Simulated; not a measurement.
A set of 12 reactions (redistribution), with CCSD(T)/CBS values in kJ/mol:

```
                                                                                                                           reaction      ΔE
                                                                          `[SeH][SiH]1BO1` + `NP(O)O` → `OP(O)[SeH]` + `N[SiH]1BO1`     7.9
                                `C[S][Sn][OH]` + `CC1=CC(C)=[O+][Sn-]([Cl])[O]1` → `CC1=CC(C)=[O+][Sn-]([OH])[O]1` + `C[S][Sn][Cl]`     7.1
                                                                `F[Si](F)(F)[SiH3]` + `C=CB(F)F` → `C=C[Si](F)(F)[SiH3]` + `FB(F)F`    36.5
                                                            `[NH2][SbH2]` + `[NH2][GaH][SiH3]` → `[NH2][SbH][SiH3]` + `[NH2][GaH2]`    -9.6
                                                          `C[N](C)[Ga]([Cl])[Cl]` + `FB(F)Br` → `[Cl][Ga]([Cl])[Br]` + `CN(C)B(F)F`  -126.7
                                `[CH3][W](=[O])(=[O])[Cl]` + `CN([SiH3])[SiH2]F` → `[CH3][W](=[O])(=[O])[F]` + `CN([SiH3])[SiH2]Cl`    47.2
                                              `[BH2][GeH2][CH3]` + `N[SiH](F)[CH2][AlH2]` → `[CH3][GeH2][CH2][AlH2]` + `B[SiH](N)F`    61.6
`[F][Al]([Cl])[Cl]` + `O[B-]1(Cl)OC(C(F)(F)F)=CC(C(F)(F)F)=[O+]1` → `FC(F)(F)C1=CC(C(F)(F)F)=[O+][Al-]([F])([Cl])[O]1` + `OB(Cl)Cl`   -70.1
                                                     `COB(C)F` + `[CH3][Sn]([F])([F])[SH]` → `COB(F)S` + `[CH3][Sn]([CH3])([F])[F]`    12.6
                                     `[CH3][In]([NH2])[O][SiH3]` + `O=C[CH2][ZnH]` → `[CH3][In]([NH2])[CH]=O` + `[SiH3]O[CH2][ZnH]`   219.4
                                                `NC[SiH2]S[SiH3]` + `[CH3][AlH][O][SiH3]` → `[CH3][AlH][SiH2]S[SiH3]` + `NCO[SiH3]`   192.3
                                                        `[SeH][SiH]1BO1` + `ClC[SiH2][GeH3]` → `[GeH3][SiH]1BO1` + `ClC[SiH2][SeH]`     2.2
```

Computed with an electronic-structure code on PBE0-D4/def2-TZVP structures; ΔE is electronic, products minus reactants. CCSD(T)/CBS adds triple-zeta CCSD(T) − MP2 to the extrapolated MP2 energy (def2 sets, frozen cores). This one scheme is used for every species. DFT in def2-TZVPP. B3LYP here is the variant with VWN-RPA as its local correlation; programs differ in this. Elements past krypton have def2 core potentials. For Br, Ga, Ge, In, Sb, Se, Sn, W outer-core shells are correlated without core-valence functions, which leaves a few kJ/mol of doubt a bond. Scalar relativity is left out up to krypton. Each species was taken in one conformer, which may not be the lowest. Close contacts that the SMILES don't draw, and that count in the energies: Al···F 2.03 Å in `N[SiH](F)[CH2][AlH2]`; H···Al 1.98 Å in `[CH3][AlH][SiH2]S[SiH3]`.

Problem. Give the mean, mean absolute and largest difference (level minus CCSD(T)/CBS, kJ/mol) for: r2SCAN-D4, PBE0-D4, B3LYP-D4, B2PLYP, PBE, r2SCAN, PBE0, HF/def2-TZVPP, CCSD/def2-TZVPP, CCSD(T)/def2-TZVPP, HF/def2-QZVPP, MP2/def2-QZVPP, HF/CBS(def2), MP2/CBS(def2). (An estimate is asked.)

Solution. The program gave:
```tsv
level	mean	mean absolute	largest
r2SCAN-D4	-3.2	4.2	-10.5
PBE0-D4	-5.4	6.1	-23.9
B3LYP-D4	-4.4	5.2	-15.4
B2PLYP	-1.8	3.2	-8.5
PBE	-7.3	8.0	-29.8
r2SCAN	-3.2	4.3	-10.1
PBE0	-5.4	6.2	-22.0
HF/def2-TZVPP	-1.9	8.0	-34.5
CCSD/def2-TZVPP	-1.3	2.8	-6.9
CCSD(T)/def2-TZVPP	-1.3	2.3	-7.0
HF/def2-QZVPP	-1.3	8.3	-32.8
MP2/def2-QZVPP	2.7	4.2	12.5
HF/CBS(def2)	-1.2	8.3	-32.5
MP2/CBS(def2)	3.1	4.6	13.7
```

The largest T1 diagnostic in the set is 0.023, for `[CH3][W](=[O])(=[O])[F]` (customary mark 0.02).

CCSD(T)/CBS is a level of theory with its own doubt, and the functionals carry their triple-zeta basis error, so these figures describe this set and don't rank the functionals.

Wall times of runs on species here (4 to 18 atoms): PBE0-D4/def2-TZVPP single point (47 runs), 0.35 to 18 s each on 2 to 11 threads, plus one NVIDIA H100 GPU for 7 of the runs; B3LYP-D4/def2-TZVPP single point (47 runs), 0.4 to 13 s each on 2 to 11 threads, plus one NVIDIA H100 GPU for 7 of the runs; CCSD(T)/def2-QZVPP single point (6 runs), 6 to 34 s each on 2 to 4 threads, plus one NVIDIA H100 GPU for 3 of the runs; MP2/def2-QZVPP single point (39 runs), 3.4 to 40 s each on 2 to 11 threads, plus one NVIDIA H100 GPU for 7 of the runs; CCSD(T)/def2-TZVPP single point (45 runs), 2.2 s to 14 min each on 2 to 11 threads, plus one NVIDIA H100 GPU for 11 of the runs; PBE0-D4/def2-TZVP vibrational analysis (33 runs), 5.5 s to 4.4 min each on 2 to 4 threads, plus one NVIDIA H100 GPU for one of the runs. They ran on various AMD EPYC, Arm Neoverse and Intel Xeon processors (where recorded). Some hosts and some GPUs were shared, and the program was a development build.
